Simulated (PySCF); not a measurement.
From one molecule to another.

First species: C₆H₁₂F₂SSi.
SMILES: `CC(C)S[C@@H]1C[Si@H]1C(F)F`

Second species: C4H10F2SSi.
Numbering: `[CH3:1][C:2]([CH3:3])([CH2:4][SH:5])[SiH:6]([F:7])[F:8]` (hydrogens: H9, H10, H11 on C1; H12, H13, H14 on C3; H15, H16 on C4; H17 on S5; H18 on Si6)

Levels: PBE0/pcSseg-1 for dipole moment, HOMO energy, LUMO energy and HOMO–LUMO gap; GFN2-xTB for rotational constant A and rotational constant C. Geometries: GFN2-xTB. All species are isolated and taken at one optimised geometry, non-relativistic unless stated. Electronic properties by PySCF.

Dipoles, sizes and rotational constants follow the conformer. The torsions of the flexible species, by atom-mapped SMILES:
- `[CH3:1][CH:2]([CH3:3])[S:4][C@@H:5]1[CH2:6][Si@H:7]1[CH:8]([F:9])[F:10]`: C1–C2–S4–C5 58°, C2–S4–C5–C6 -89°, C6–Si7–C8–F9 -104°
- `[CH3:1][C:2]([CH3:3])([CH2:4][SH:5])[SiH:6]([F:7])[F:8]`: C1–C2–C4–S5 57°, C1–C2–Si6–F7 -46°, H–S5–C4–C2 68°

| property | column X | column Y |
| --- | --- | --- |
| dipole moment | 3.14 D | 1.61 D |
| HOMO energy | -6.89 eV | -6.34 eV |
| LUMO energy | 0.54 eV | -0.05 eV |
| HOMO–LUMO gap | 7.43 eV | 6.29 eV |
| rotational constant A | 1.505 GHz | 2.163 GHz |
| rotational constant C | 0.956 GHz | 0.392 GHz |

(1) Which column belongs to which species?

(2) How does each property change from the first species to the second?

Results:

(1) Column X is the second species and column Y the first. The first has 22 atoms and 96 electrons, the second 18 and 82.

(2) dipole moment +1.53 D; HOMO energy -0.55 eV; LUMO energy +0.59 eV; HOMO–LUMO gap +1.14 eV; rotational constant A -0.658 GHz; rotational constant C +0.564 GHz.

On the first: A dipole of 1.61 D is allowed in C1, and pure rotational transitions are dipole-allowed. The dipole matches unit charges of opposite sign 0.34 Å apart (1 e·Å = 4.8032 D).

On the second: The dipole equals about 10.5 × 10⁻³⁰ C·m (1 D = 3.33564 × 10⁻³⁰ C·m).

Time and hardware: of two timed runs behind this (PBE0/pcSseg-1 NMR shielding; inputs of 18 to 22 atoms), the shorter took 55 s of wall time and the longer 1.8 min, on one thread of Arm Neoverse N1. The hosts were shared, so the times are rough.
